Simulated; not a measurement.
Rn II, 85 electrons, occupied as [Hg] 6p5.

Calculated with a radial shooting solver on a logarithmic mesh with Libxc functionals: scalar-relativistic Kohn-Sham, LDA (Slater exchange, VWN5 correlation), spin-polarised, spherical densities, finite nucleus; open shells are filled with parallel spins first (spin-orbit coupling, left out, can overturn this in heavy ions); Fermi nuclear charge, rms radius 5.6915 fm; hard spherical wall at 15 bohr.

Energy parts (eV):
part                       energy
total                  -640414.25
kinetic                 733605.63
electron-nucleus      -1605705.49
Hartree                 242761.90
exchange-correlation    -11076.28

Orbitals (lengths in bohr, moments of r in powers of bohr; <r^-3> diverges for s and p1/2):
| orbital | occ. | eigenvalue (eV) | <r^-3> | <1/r> | <r> |
|---|---|---|---|---|---|
| 1s up | 1 | -98486.27 | - | 109.1 | 0.01505 |
| 1s down | 1 | -98486.24 | - | 109.1 | 0.01505 |
| 2s up | 1 | -17945.26 | - | 25.68 | 0.06330 |
| 2s down | 1 | -17945.25 | - | 25.68 | 0.06330 |
| 2p up | 3 | -15231.79 | 35820 | 22.17 | 0.05801 |
| 2p down | 3 | -15231.77 | 35820 | 22.17 | 0.05801 |
| 3s up | 1 | -4408.098 | - | 9.507 | 0.1633 |
| 3s down | 1 | -4408.083 | - | 9.507 | 0.1633 |
| 3p up | 3 | -3640.466 | 8460 | 8.502 | 0.1660 |
| 3p down | 3 | -3640.449 | 8460 | 8.502 | 0.1660 |
| 3d up | 5 | -2901.804 | 994.8 | 7.948 | 0.1506 |
| 3d down | 5 | -2901.788 | 994.8 | 7.948 | 0.1506 |
| 4s up | 1 | -1057.197 | - | 4.122 | 0.3570 |
| 4s down | 1 | -1057.173 | - | 4.122 | 0.3570 |
| 4p up | 3 | -805.6757 | 2141 | 3.678 | 0.3819 |
| 4p down | 3 | -805.6497 | 2141 | 3.678 | 0.3819 |
| 4d up | 5 | -528.6724 | 225.6 | 3.317 | 0.3990 |
| 4d down | 5 | -528.6440 | 225.6 | 3.317 | 0.3990 |
| 4f up | 7 | -226.5343 | 48.01 | 2.951 | 0.4072 |
| 4f down | 7 | -226.5038 | 48.02 | 2.951 | 0.4072 |
| 5s up | 1 | -211.0875 | - | 1.795 | 0.7684 |
| 5s down | 1 | -211.0229 | - | 1.795 | 0.7683 |
| 5p up | 3 | -137.3294 | 449.6 | 1.546 | 0.8704 |
| 5p down | 3 | -137.2560 | 449.7 | 1.547 | 0.8701 |
| 5d up | 5 | -55.8496 | 34.68 | 1.222 | 1.077 |
| 5d down | 5 | -55.7084 | 34.79 | 1.224 | 1.075 |
| 6s up | 1 | -31.2981 | - | 0.7065 | 1.834 |
| 6s down | 1 | -30.7956 | - | 0.7084 | 1.831 |
| 6p up | 3 | -16.4121 | 54.08 | 0.5442 | 2.340 |
| 6p down | 2 | -15.8714 | 53.91 | 0.5429 | 2.349 |
| 7s up | 0 | -5.8239 | - | 0.2678 | 4.694 |
| 7s down | 0 | -5.6675 | - | 0.2633 | 4.761 |
| 6d up | 0 | -4.0904 | 1.595 | 0.2988 | 4.191 |
| 6d down | 0 | -3.8296 | 1.432 | 0.2884 | 4.337 |
| 5f up | 0 | -0.5210 | 0.04899 | 0.1608 | 7.605 |
| 5f down | 0 | -0.4681 | 0.03631 | 0.1520 | 7.856 |

The highest occupied level is 6p down at -15.871 eV. The density falls to 0.001 e/bohr^3 at r = 4.26 bohr.

Time and hardware: the run behind this took 0.3 s (wall time) on one thread (processor not recorded).
